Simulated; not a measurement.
`C=C[SiH2]I` + H–F → `F[SiH2]I` + ethylene at 400 K and 1 bar (ligand exchange at the Si–C bond).

Program: an electronic-structure code. Geometries: PBE0-D4/def2-TZVP. ΔE: electronic, gas phase. CCSD(T)/CBS is the MP2 limit (def2-TZVPP, def2-QZVPP) plus CCSD(T) − MP2 in def2-TZVPP, frozen cores. This one scheme is used for every species. def2 core potentials past Kr. For I outer-core shells are correlated without core-valence functions, which leaves a few kJ/mol of doubt a bond. Each species was taken in one conformer, which may not be the lowest.

```tsv
species	CCSD(T)/CBS energy (Eh)	H − E (kJ/mol)	S (J/(mol·K))
`C=C[SiH2]I`	-665.64962	186.9	369.1
H–F	-100.39570	36.5	182.2
`F[SiH2]I`	-687.61044	74.8	320.4
`C=C`	-78.48111	149.4	232.7
```

H − E and S are ideal-gas, rigid-rotor, harmonic terms from PBE0-D4/def2-TZVP, for one conformer and one mirror image of each species. 1 Eh = 2625.50 kJ/mol, R = 8.31446 J/(mol·K).

By hand: ΔE, ΔH, ΔS and ΔG.

ΔE = (-687.61044) + (-78.48111) − (-665.64962) − (-100.39570) = -0.04623 Eh = -121.4 kJ/mol. Δ(H − E) = 74.8 + 149.4 − 186.9 − 36.5 = 0.8, so ΔH = -120.6 kJ/mol. ΔS = 320.4 + 232.7 − 369.1 − 182.2 = 1.8 J/(mol·K). ΔG = -120.6 − 400 × (1.8)/1000 = -121.3 kJ/mol.

By hand: the equilibrium constant, and the temperature at which ΔG would vanish if ΔH and ΔS stayed fixed.

log₁₀ K = −ΔG/(RT ln 10) = 15.8. ΔH and −TΔS have one sign here, so there is no such temperature.

The number of gas molecules stays the same, so ΔS is small and ΔH decides. A doubt of 5 kJ/mol in ΔE shifts log₁₀ K by 0.7 here. Other conformers and mirror images would add mixing entropy, several J/(mol·K) or more a flexible species. These are equilibria of isolated gas molecules and say nothing of rates. Largest T1 diagnostic: 0.011 (customary marks: 0.02 for closed shells, 0.045 for open ones).

ΔS is within the doubt of such terms, so its sign, and with it that verdict, could turn.

Wall-clock times of runs on species here (2 to 9 atoms): PBE0-D4/def2-TZVPP single point (4 runs), 0.15 to 2.6 s each; PBE0-D4/def2-TZVP relaxation (4 runs), 0.76 to 30 s each; CCSD(T)/def2-TZVPP single point (4 runs), 0.25 s to 2.1 min each; PBE0-D4/def2-TZVP vibrational analysis (4 runs), 1.2 s to 1.8 min each. They ran on 2 to 4 threads of AMD EPYC 7R13 or Arm Neoverse V1 (where recorded). Some hosts were shared, and the program was a development build.
